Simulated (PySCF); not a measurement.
B(H)(Cl)2(MeCN) (C2H4BCl2N), SMILES CC#N.ClBCl (of its parts, which are bonded in the computed structure), neutral, multiplicity 1.

The structure is a stationary point at B3LYP-D3(BJ)/def2-SVP. The structure was generated by enumeration; whether it is a known compound was not checked.

These are TDA-PBE0/def2-SVPD run with PySCF values and carry that method's errors.

Vertical excitations. Isolated molecule, no solvent. State labels are in the subgroup Cs.

Computed UV-visible absorptions:
```json
[
 {"state": "S1", "symmetry": "A\"", "energy (eV)": "5.09", "λ (nm)": "243", "f": "0.000", "main pairs": "HOMO→LUMO 99 %"},
 {"state": "S2", "symmetry": "A'", "energy (eV)": "5.23", "λ (nm)": "237", "f": "0.008", "main pairs": "HOMO→LUMO+1 97 %"},
 {"state": "S3", "symmetry": "A'", "energy (eV)": "5.29", "λ (nm)": "234", "f": "0.006", "main pairs": "HOMO−1→LUMO 99 %"},
 {"state": "S4", "symmetry": "A\"", "energy (eV)": "5.35", "λ (nm)": "232", "f": "0.003", "main pairs": "HOMO−1→LUMO+1 98 %"},
 {"state": "S5", "symmetry": "A\"", "energy (eV)": "5.67", "λ (nm)": "219", "f": "0.003", "main pairs": "HOMO−2→LUMO+1 97 %"},
 {"state": "S6", "symmetry": "A'", "energy (eV)": "5.70", "λ (nm)": "218", "f": "0.033", "main pairs": "HOMO−2→LUMO 94 %"},
 {"state": "S7", "symmetry": "A\"", "energy (eV)": "5.98", "λ (nm)": "207", "f": "0.027", "main pairs": "HOMO−3→LUMO 97 %"},
 {"state": "S8", "symmetry": "A'", "energy (eV)": "6.02", "λ (nm)": "206", "f": "0.039", "main pairs": "HOMO−3→LUMO+1 95 %"},
 {"state": "S9", "symmetry": "A'", "energy (eV)": "6.43", "λ (nm)": "193", "f": "0.009", "main pairs": "HOMO→LUMO+2 98 %"},
 {"state": "S10", "symmetry": "A\"", "energy (eV)": "6.56", "λ (nm)": "189", "f": "0.005", "main pairs": "HOMO−1→LUMO+2 98 %"},
 {"state": "T1", "symmetry": "A\"", "energy (eV)": "4.98", "λ (nm)": "249", "f": "0", "main pairs": "HOMO→LUMO 98 %"},
 {"state": "T2", "symmetry": "A'", "energy (eV)": "4.99", "λ (nm)": "248", "f": "0", "main pairs": "HOMO→LUMO+1 94 %"},
 {"state": "T3", "symmetry": "A'", "energy (eV)": "5.15", "λ (nm)": "241", "f": "0", "main pairs": "HOMO−1→LUMO 84 %"},
 {"state": "T4", "symmetry": "A\"", "energy (eV)": "5.28", "λ (nm)": "235", "f": "0", "main pairs": "HOMO−1→LUMO+1 94 %"}
]
```
Triplets are in the Tamm–Dancoff approximation.
